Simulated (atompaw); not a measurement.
# Cutoff test, Am, PAW (atompaw)

| Quantity | Value |
| --- | --- |
| Element | Am |
| Generator | atompaw 4.2.0.5 |
| Type | PAW |
| Functional | PBE |
| Relativity | scalar-relativistic |
| Frozen core | [Xe] 4f14 5d10 |
| Valence charge | 17 |
| Reference configuration | 5f7 6s2 6p6 6d0 7s1.75 7p0 (charge +0.25) |
| Partial waves | 6s (bound): rc 2.45 bohr; 7s (bound): rc 2.55 bohr; 6p (bound): rc 2.35 bohr; 7p (bound, empty): rc 3.00 bohr; 6d (bound, empty): rc 3.00 bohr; 6d channel at 1.55 Ry: rc 3.00 bohr; 5f (bound): rc 3.00 bohr; 5f channel at 1.05 Ry: rc 1.20 bohr |
| Local potential | vpsmatchnc scheme with l = 4 at 1 Ry, radius 2.90 bohr |
| Core correction | smooth core density matched at 2.25 bohr |
| Augmentation charge | sinc compensation charge, radius 2.75 bohr; PAW radius 3.00 bohr; waves and projectors: custom polynom2 7 10 vanderbiltortho |

The pseudo-atom Hamiltonian at the reference potential is diagonalised in spherical Bessel functions j_l(qr) that vanish at 20 bohr, with q² up to the cutoff. All-electron valence levels (Ry): 6s -3.8439, 7s -0.3748, 6p -1.7888, 7p -0.1392, 6d -0.1809, 5f -0.2934.

Q: How do the lowest levels (Ry) of each channel move with the cutoff, and are there ghosts?

A:

```
cutoff (Ry)     s #1     s #2     p #1     p #2    p #3     d #1     f #1  Σ f·Δε (mRy)
          8  -3.8239  -0.3719  -1.7787  -0.1381  0.0131  -0.1725  -0.2864         154.9
         10  -3.8361  -0.3737  -1.7804  -0.1388  0.0129  -0.1773  -0.2871         111.7
         15  -3.8406  -0.3743  -1.7857  -0.1390  0.0128  -0.1801  -0.2912          41.7
         18  -3.8415  -0.3744  -1.7877  -0.1390  0.0128  -0.1802  -0.2919          22.5
         25  -3.8432  -0.3747  -1.7885  -0.1391  0.0127  -0.1807  -0.2927           8.3
         30  -3.8433  -0.3747  -1.7887  -0.1391  0.0127  -0.1808  -0.2930           5.0
         35  -3.8436  -0.3748  -1.7888  -0.1391  0.0127  -0.1809  -0.2931           3.2
         45  -3.8438  -0.3748  -1.7888  -0.1391  0.0127  -0.1809  -0.2933           1.5
         50  -3.8438  -0.3748  -1.7888  -0.1391  0.0127  -0.1809  -0.2933           1.2
         60  -3.8439  -0.3748  -1.7888  -0.1391  0.0127  -0.1809  -0.2933           0.6
         70  -3.8439  -0.3748  -1.7888  -0.1391  0.0127  -0.1809  -0.2934           0.4
        400  -3.8439  -0.3748  -1.7888  -0.1391  0.0127  -0.1809  -0.2934           0.0
```

Result: no extra level below or beside the all-electron valence levels (s, p, d, f tested); 10 mRy is reached at 25 Ry and 1 mRy at 55 Ry.

Run time: the atompaw run behind this took 11 s of wall time on one thread (processor not recorded).
